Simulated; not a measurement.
`[SiH3][CH]([SiH3])[GaH2]` + `[NH2][SnH2][OH]` → `[OH][SnH2][NH][SiH3]` + `[SiH3][CH2][GaH2]`  (ligand exchange at the Si–C bond)

Isolated molecules relaxed with PBE0-D4/def2-TZVP; ΔE leaves out vibrations. CCSD(T)/CBS adds triple-zeta CCSD(T) − MP2 to the extrapolated MP2 energy (def2 sets, frozen cores). DFT in def2-TZVPP. def2 core potentials past Kr. For Ga, Sn outer-core shells are correlated without core-valence functions, which leaves a few kJ/mol of doubt a bond. Scalar relativity is left out up to krypton. One conformer a species, not always the lowest.

```
                   species  PBE0-D4 energy (Eh)
`[SiH3][CH]([SiH3])[GaH2]`          -2546.82848
         `[NH2][SnH2][OH]`           -347.21100
    `[OH][SnH2][NH][SiH3]`           -637.81474
       `[SiH3][CH2][GaH2]`          -2256.24095
```

(1) Work out ΔE.

Largest T1 diagnostic among the species: 0.013.

Answers

(1) ΔE = (-637.81474) + (-2256.24095) − (-2546.82848) − (-347.21100) = -0.01621 Eh = -42.6 kJ/mol. CCSD(T)/CBS gives -47.4 kJ/mol.

In def2-TZVPP, CCSD(T) changes the Hartree–Fock value by +16.9 kJ/mol (the triples alone add +2.6 kJ/mol) and MP2 changes it by +16.7 kJ/mol. The D4 term adds +6.2 kJ/mol with B3LYP and +3.3 kJ/mol with PBE0; it sums over pairs of atoms, weighted by their polarisabilities, and B3LYP, whose exchange is more repulsive, gets the larger term.

B3LYP here is the variant with VWN-RPA as its local correlation; programs differ in this.

Wall times of runs on species here (8 to 13 atoms): PBE0-D4/def2-TZVPP single point (4 runs), 2.4 to 5.5 s each; PBE0-D4/def2-TZVP relaxation (4 runs), 40 s to 2.4 min each; CCSD(T)/def2-TZVPP single point (4 runs), 75 s to 5.1 min each; PBE0-D4/def2-TZVP vibrational analysis (3 runs), 93 s to 3.9 min each. They ran on 2 to 4 threads of Arm Neoverse V1 or Arm Neoverse V2. The hosts were shared with other jobs. The program was a development build.
